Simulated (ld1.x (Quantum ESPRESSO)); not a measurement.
**Pseudopotential generation for Pu (Z = 94): PAW, PBE, scalar-relativistic.**

```
Element                 : Pu (Z = 94)
Generator               : ld1.x (Quantum ESPRESSO) 7.5
Type                    : PAW
Functional              : PBE
Relativity              : scalar-relativistic
Frozen core             : [Xe] 4f14 5d10
Valence charge          : 16
Reference configuration : 5f6 6s2 6p6 6d0 7s2 7p0
Partial waves           : 6s (bound): rcut 2.05, rcutus 2.60 bohr; 7s (bound): rcut 2.05, rcutus 2.60 bohr; 6p (bound): rcut 2.40, rcutus 3.15 bohr; 7p (bound, empty): rcut 2.40, rcutus 3.15 bohr; 6d (bound, empty): rcut 3.35, rcutus 3.65 bohr; 6d channel at 5 Ry: rcut 3.35, rcutus 3.65 bohr; 5f (bound): rcut 1.10, rcutus 1.45 bohr; 5f channel at 0.45 Ry: rcut 1.10, rcutus 1.45 bohr
Local potential         : all-electron potential smoothed inside 1.30 bohr (lloc = -1)
Core correction         : a·sin(br)/r model core inside 0.85 bohr
Augmentation charge     : BESSEL, radius 1.05 bohr
```

Poles of the logarithmic derivatives, all-electron (AE) and pseudo (PS). p: poles at -1.6, 1.6 (AE) and -1.6, 2.9 (PS) Ry. d: poles at 0.3, 3.3 (AE) and 0.3, 3.0, 4.2 (PS) Ry. f: poles at -0.1, 2.2 (AE) and -0.1, 2.2 (PS) Ry. Test radius 3.96 bohr.

- Configuration tests: 1 of 7 tests not solved or not reliable; not counted: 5f4 6s2 6p6 6d0 7s0 7p0 (solver errors, printed error -987 eV)
- Lowest eigenvalue of the overlap operator: -0.73 (p channel); it is negative, so in a basis up to 400 Ry S is not positive definite and the file is unfit for use

The ghost test of this file was not conclusive. Its overlap operator is not positive definite in a basis up to 400 Ry (lowest eigenvalue s -0.03, p -0.73), so the file is unfit for use: the generalised eigenproblem breaks down once the basis is large enough, and its test numbers describe a broken file.

The calculation behind this took 3.6 s (wall time) on one thread (processor not recorded).
